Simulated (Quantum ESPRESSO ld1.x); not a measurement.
Input file for ld1.x (Quantum ESPRESSO 7.5):

```
 &input
    atom='No',
    iswitch=1,
    rel=2,
    dft='PZ',
    config='[Rn] 5f14 7s1',
    cau_fact=274.072,
    rel_dist='average',
    lsmall=.true.,
    prefix='ld1',
    max_out_wfc=37,
    file_charge='ld1.rho',
 /
```

It prints (banner and zero overlaps left out):

```
     Program LD1 v.7.5 starts

     --------------------------- All-electron run ----------------------------

     dirac relativistic calculation

     atomic number is102.00
     dft =PZ   lsd =0 sic =0 latt =0  beta=0.20 tr2=1.0E-14
     Exchange-correlation= PZ
                           (   1   1   0   0   0   0   0)
     mesh =2155 r(mesh) = 100.18587 a.u. xmin = -8.00 dx = 0.00800
     1 Ry =  13.60569312 eV, c = 274.07200000

     n l j   nl                  e(Ry)          e(Ha)          e(eV)
     Spin orbit split results
     1 0 0.5 1S 1( 2.00)     -9494.2254     -4747.1127   -129175.5172
     2 0 0.5 2S 1( 2.00)     -1714.6765      -857.3383    -23329.3628
     2 1 0.5 2P 1( 2.00)     -1663.9633      -831.9817    -22639.3743
     2 1 1.5 2P 1( 4.00)     -1579.2215      -789.6108    -21486.4034
     3 0 0.5 3S 1( 2.00)      -446.7989      -223.3994     -6079.0085
     3 1 0.5 3P 1( 2.00)      -421.8041      -210.9020     -5738.9367
     3 1 1.5 3P 1( 4.00)      -402.1040      -201.0520     -5470.9036
     4 0 0.5 4S 1( 2.00)      -118.8232       -59.4116     -1616.6716
     4 1 0.5 4P 1( 2.00)      -106.9191       -53.4595     -1454.7080
     4 1 1.5 4P 1( 4.00)      -101.5635       -50.7818     -1381.8422
     3 2 1.5 3D 1( 4.00)      -357.0818      -178.5409     -4858.3458
     3 2 2.5 3D 1( 6.00)      -351.9235      -175.9618     -4788.1635
     5 0 0.5 5S 1( 2.00)       -26.3816       -13.1908      -358.9396
     5 1 0.5 5P 1( 2.00)       -21.4505       -10.7252      -291.8488
     5 1 1.5 5P 1( 4.00)       -20.0498       -10.0249      -272.7919
     4 2 1.5 4D 1( 4.00)       -80.0441       -40.0221     -1089.0558
     4 2 2.5 4D 1( 6.00)       -78.7443       -39.3721     -1071.3703
     6 0 0.5 6S 1( 2.00)        -3.7166        -1.8583       -50.5674
     5 2 1.5 5D 1( 4.00)       -11.6174        -5.8087      -158.0628
     5 2 2.5 5D 1( 6.00)       -11.3292        -5.6646      -154.1416
     4 3 2.5 4F 1( 6.00)       -49.0003       -24.5001      -666.6830
     4 3 3.5 4F 1( 8.00)       -48.6011       -24.3006      -661.2517
     6 1 0.5 6P 1( 2.00)        -2.3715        -1.1858       -32.2662
     6 1 1.5 6P 1( 4.00)        -2.1806        -1.0903       -29.6690
     5 3 2.5 5F 1( 6.00)        -1.4724        -0.7362       -20.0330
     5 3 3.5 5F 1( 8.00)        -1.4235        -0.7117       -19.3675
     7 0 0.5 7S 1( 1.00)        -0.6255        -0.3127        -8.5100
     Averaged results
     1 0     1S 1( 2.00)     -9494.2254     -4747.1127   -129175.5172
     2 0     2S 1( 2.00)     -1714.6765      -857.3383    -23329.3628
     2 1     2P 1( 6.00)     -1607.4688      -803.7344    -21870.7271
     3 0     3S 1( 2.00)      -446.7989      -223.3994     -6079.0085
     3 1     3P 1( 6.00)      -408.6707      -204.3353     -5560.2480
     4 0     4S 1( 2.00)      -118.8232       -59.4116     -1616.6716
     4 1     4P 1( 6.00)      -103.3487       -51.6744     -1406.1308
     3 2     3D 1(10.00)      -353.9868      -176.9934     -4816.2364
     5 0     5S 1( 2.00)       -26.3816       -13.1908      -358.9396
     5 1     5P 1( 6.00)       -20.5167       -10.2584      -279.1442
     4 2     4D 1(10.00)       -79.2642       -39.6321     -1078.4445
     6 0     6S 1( 2.00)        -3.7166        -1.8583       -50.5674
     5 2     5D 1(10.00)       -11.4445        -5.7222      -155.7101
     4 3     4F 1(14.00)       -48.7722       -24.3861      -663.5794
     6 1     6P 1( 6.00)        -2.2443        -1.1221       -30.5347
     5 3     5F 1(14.00)        -1.4444        -0.7222       -19.6527
     7 0     7S 1( 1.00)        -0.6255        -0.3127        -8.5100

     final scf error:  1.4E-15 reached in  32 iterations

     Etot =  -67103.025154 Ry,  -33551.512577 Ha, -912983.167870 eV

     Ekin =   70377.365930 Ry,   35188.682965 Ha,  957532.843642 eV
     Encl = -162276.179852 Ry,  -81138.089926 Ha,-2207879.904234 eV
     Eh   =   25828.467053 Ry,   12914.233527 Ha,  351414.196562 eV
     Exc  =   -1032.678285 Ry,    -516.339142 Ha,  -14050.303840 eV
```

Run on one thread of a shared host, so times are rough (Intel(R) Xeon(R) Processor @ 2.60GHz): 0.55 s of CPU time, 1.5 s wall, 32 iterations on 2155 mesh points.
